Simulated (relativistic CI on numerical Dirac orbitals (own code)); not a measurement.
# Electric-dipole lines of Pa LXXXVII

These numbers are calculated, not measured: Dirac-Coulomb-Breit CI, KLI orbitals optimised for each configuration, model QED (radiative potential, 1s self-energy scaled to tabulated hydrogen-like ionisation energies), unscaled Slater integrals (own radial code, finite nucleus).

Configurations in the expansion (outside the closed core 1s2): 2s2 2p, 2s 2p2, 2p3, 2s2 3s, 2p2 3s, 2s2 3p, 2p2 3p, 2s2 3d, 2p2 3d, 2s 2p 3s, 2s 2p 3p, 2s 2p 3d, 2s2 4s, 2s2 4p, 2s2 4d, 2s2 4f. Levels of other configurations are missing.

| λ vac (nm) | Lower | Upper | A (s⁻¹) | log gf | S velocity/length |
| --- | --- | --- | --- | --- | --- |
| 0.06564 | 2s2 2p 2P°_1/2 [1] | 2s2 3d 2D_3/2 [27] | 3.88e+15 | 0.00 | 1.00 |
| 0.06570 | 2s 2p2 2D_3/2 [7] | 2s 2p 3d 2F°_5/2 [72] | 3.81e+15 | 0.17 | 1.00 |
| 0.06575 | 2s 2p2 2D_5/2 [5] | 2s 2p 3d 2F°_7/2 [66] | 3.91e+15 | 0.31 | 1.00 |
| 0.06583 | 2p3 2D°_5/2 [13] | 2p2 3d 2F_7/2 [121] | 3.85e+15 | 0.30 | 1.00 |
| 0.06595 | 2s 2p2 4P_1/2 [2] | 2s 2p 3d 2P°_3/2 [35] | 4.62e+15 | 0.08 | 0.99 |
| 0.06609 | 2p3 2P°_3/2 [8] | 2p2 3d 2D_5/2 [93] | 4.94e+15 | 0.29 | 0.99 |
| 0.08104 | 2s2 2p 2P°_3/2 [3] | 2s2 3d 2D_5/2 [33] | 3.61e+15 | 0.33 | 1.00 |
| 0.08109 | 2s 2p2 4P_5/2 [9] | 2s 2p 3d 4D°_7/2 [76] | 4.57e+15 | 0.56 | 1.00 |
| 0.08112 | 2s 2p2 4P_5/2 [9] | 2s 2p 3d 2D°_5/2 [75] | 2.69e+15 | 0.20 | 0.99 |
| 0.08117 | 2s 2p2 4P_3/2 [4] | 2s 2p 3d 4P°_5/2 [37] | 3.35e+15 | 0.30 | 1.00 |
| 0.08121 | 2s 2p2 2D_5/2 [5] | 2s 2p 3d 2F°_7/2 [38] | 3.75e+15 | 0.47 | 1.00 |
| 0.08121 | 2s 2p2 2P_3/2 [11] | 2s 2p 3d 2D°_5/2 [91] | 5.28e+15 | 0.50 | 1.00 |
| 0.08139 | 2p3 4S°_3/2 [12] | 2p2 3d 2D_5/2 [102] | 4.03e+15 | 0.38 | 1.00 |
| 0.08141 | 2p3 2P°_3/2 [15] | 2p2 3d 2P_3/2 [131] | 5.45e+15 | 0.34 | 0.99 |
| 0.08141 | 2p3 2P°_3/2 [15] | 2p2 3d 2D_5/2 [130] | 4.70e+15 | 0.45 | 1.00 |
| 0.08146 | 2p3 2D°_5/2 [13] | 2p2 3d 2F_7/2 [103] | 5.97e+15 | 0.68 | 1.00 |
| 0.08169 | 2p3 2P°_3/2 [8] | 2p2 3d 2D_5/2 [43] | 3.70e+15 | 0.35 | 1.00 |
| 0.08169 | 2s 2p2 2D_3/2 [7] | 2s 2p 3d 2F°_5/2 [40] | 2.93e+15 | 0.24 | 1.00 |
| 0.23088 | 2s2 3d 2D_3/2 [27] | 2s2 4f 2F°_5/2 [109] | 7.93e+14 | 0.58 | 0.99 |
| 0.24121 | 2s2 3d 2D_5/2 [33] | 2s2 4f 2F°_7/2 [110] | 7.66e+14 | 0.73 | 0.99 |

Terms are leading LS components. Brackets give the number of a level in order of energy, since labels repeat. The list gives strong lines, with weight on those to low levels. Levels whose partners in the same complex of configurations lie outside the list can be far off, and so can their lines. Rates are taken at the computed energies, electric ones in the length gauge. A velocity-to-length ratio far from 1 marks an uncertain rate.

At this charge energies of transitions that change n are usually good to better than 1 %, and those within a shell (Δn = 0) to a few per cent.

LS names give the leading component of a level, which can be under half, so a name can repeat, a term be missing and a line seem to break the LS rules.

Timing: the run behind this took 0.51 s on one thread (processor not recorded).
